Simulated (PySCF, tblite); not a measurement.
Isomers of C4H11NSi3, one GFN2-xTB conformer each. Single-point energies are computed at PBE0/pcSseg-1 (PySCF, gas phase, no added dispersion term), electronic only.

Question: Rank them by PBE0/pcSseg-1 energy, lowest first (kJ/mol).
A. `[CH:1]#[C:2][C:3]1([SiH3:4])[SiH2:5][N:6]([CH3:7])[SiH2:8]1` with C2–C3–Si5–N6 122°, C3–Si5–N6–C7 179°, Si5–N6–Si8–C3 7°, C2–C3–Si8–N6 -122°
B. `[CH:1]#[C:2][CH2:3][C@@H:4]1[SiH2:5][SiH2:6][Si@H:7]1[NH2:8]` with C2–C3–C4–Si5 -179°, Si6–Si7–N8–H 175° and 38°
C. `[CH3:1][SiH2:2][Si@@H:3]1[CH2:4][SiH2:5][C@@H:6]1[C:7]#[N:8]` with C1–Si2–Si3–C4 57°, Si2–Si3–C4–Si5 -110°, Si3–C4–Si5–C6 -7°, C4–Si5–C6–C7 126°, Si2–Si3–C6–Si5 110°
D. `[N:1]#[C:2][C@@H:3]1[SiH2:4][CH2:5][Si@@H:6]1[CH2:7][SiH3:8]` with C5–Si6–C7–Si8 -35°, C2–C3–Si4–C5 -129°, C3–Si4–C5–Si6 9°, Si4–C5–Si6–C7 106°, C2–C3–Si6–C5 129°
E. `[CH3:1][CH2:2][Si@@H:3]1[CH2:4][SiH2:5][Si@@H:6]1[C:7]#[N:8]` with C1–C2–Si3–C4 167°

Answer: E (0.0), C (3.5), D (6.2), A (119.9), B (154.1).

As drawn, the lowest has a C≡N group, which the highest lacks; the highest has a C≡C bond and an N–H bond, which the lowest lacks. Neighbours about 10 kJ/mol apart or less (CC[Si@@H]1C[SiH2][Si@@H]1C#N and C[SiH2][Si@@H]1C[SiH2][C@@H]1C#N; C[SiH2][Si@@H]1C[SiH2][C@@H]1C#N and N#C[C@@H]1[SiH2]C[Si@@H]1C[SiH3]) can change places with a better method, another conformer or zero-point energy. GFN2-xTB itself gives, in the same order: 158.1, 86.8, 62.8, 0.0, 170.0. GFN2-xTB puts C#CC1([SiH3])[SiH2]N(C)[SiH2]1 lowest instead; measured from each level's own lowest isomer, the values differ by up to 158.1 kJ/mol (CC[Si@@H]1C[SiH2][Si@@H]1C#N: 158.1 against 0.0).

Which frontier levels, dipoles and rotational constants go with these structures?

| SMILES | HOMO (eV, PBE0/pcSseg-1) | LUMO (eV) | dipole (D) | A, B, C (MHz) |
| --- | --- | --- | --- | --- |
| CC[Si@@H]1C[SiH2][Si@@H]1C#N | -7.82 | -1.40 | 4.08 | 1256, 1048, 663.1 |
| C[SiH2][Si@@H]1C[SiH2][C@@H]1C#N | -7.88 | -0.93 | 4.16 | 1457, 976.8, 751.7 |
| N#C[C@@H]1[SiH2]C[Si@@H]1C[SiH3] | -7.95 | -0.45 | 4.49 | 1356, 1022, 819.9 |
| C#CC1([SiH3])[SiH2]N(C)[SiH2]1 | -6.95 | -0.71 | 1.60 | 1737, 885.2, 827.8 |
| C#CC[C@@H]1[SiH2][SiH2][Si@H]1N | -6.99 | -1.00 | 1.23 | 1665, 877.1, 626.8 |

What happens when harmonic zero-point energies from GFN2-xTB frequencies are added?

```tsv
SMILES	ZPE (kJ/mol)	electronic (kJ/mol)	with ZPE (kJ/mol)
CC[Si@@H]1C[SiH2][Si@@H]1C#N	349.2	0.0	8.5
C[SiH2][Si@@H]1C[SiH2][C@@H]1C#N	339.7	3.5	2.6
N#C[C@@H]1[SiH2]C[Si@@H]1C[SiH3]	334.4	6.2	0.0
C#CC1([SiH3])[SiH2]N(C)[SiH2]1	325.9	119.9	105.1
C#CC[C@@H]1[SiH2][SiH2][Si@H]1N	338.7	154.1	152.2
```

The zero-point energies span 23.3 kJ/mol. N#C[C@@H]1[SiH2]C[Si@@H]1C[SiH3] becomes the lowest.

Wall time of the runs with 19 atoms in the input: PBE0/pcSseg-1 NMR shielding in PySCF (5 runs), 41 s to 2.9 min each. They ran on one thread of various Arm Neoverse and Intel Xeon processors. Each time covers all that its run computed. The hosts were shared with other jobs, which can slow a run.
